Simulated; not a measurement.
Harmonic frequencies (cm⁻¹) at PBE0-D4/def2-TZVP from the program: 10, 127, 332, 358, 418, 462, 575, 608, 775, 853, 983, 1004, 1186, 1220, 1368, 1423, 1464, 2388, 3059, 3102, 3866.

Each molecule was computed in one conformer, which needn't be the lowest.

(1) Which molecule is it?
A. `[NH2][Al]1[CH2][O]1`
B. `N#CCB(O)F`
C. `FC/N=C1/BO1`
D. `[NH2][In]([F])[CH]=O`

Results:

(1) B.

Wall times of runs on species here: PBE0-D4/def2-TZVP vibrational analysis (4 runs), 46 s to 2 min each. They ran on 2 to 4 threads of various AMD EPYC and Arm Neoverse processors. Shared hosts; development build.
